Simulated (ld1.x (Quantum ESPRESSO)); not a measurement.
PBE TM dataset for Cf (Z = 98), scalar-relativistic all-electron reference.

ld1.x (Quantum ESPRESSO) 7.5 input, shortened:

```
&input
   title='Cf', zed=98., rel=1, dft='PBE', iswitch=3,
   config='[Rn] 5f10 6d0 7s2 7p0'
 /
 &inputp
   pseudotype=2, tm=.true., lloc=2,
   nlcc=.true., new_core_ps=.true.
 /
4
6S  1  0   2.00   0.00  1.40  1.40  0.0
6P  2  1   6.00   0.00  1.95  1.95  0.0
5F  4  3  10.00   0.00  1.15  1.15  0.0
6D  3  2   0.00   0.00  4.20  4.20  0.0
 &test
   configts(1)='5f10 6s2 6p6 6d0 7s2 7p0'
 /
```

Occupied shells without a wave of their own: 7s. They enter only through the test configuration that unscreens the potential, and ld1.x also counts them in the model core charge.

(1) Does the generator finish with these settings?

## Answers

(1) No. ld1.x (Quantum ESPRESSO) 7.5 stopped with "run_pseudo: Errors in PS-KS equation": the pseudo-atom solver did not find the valence states with the expected number of nodes, which is the usual sign of a ghost state. Before that it printed "Warning: n=1, l=0 expected 0 nodes, found 1".

The calculation behind this lasted 0.9 s of wall time on one thread (processor not recorded).
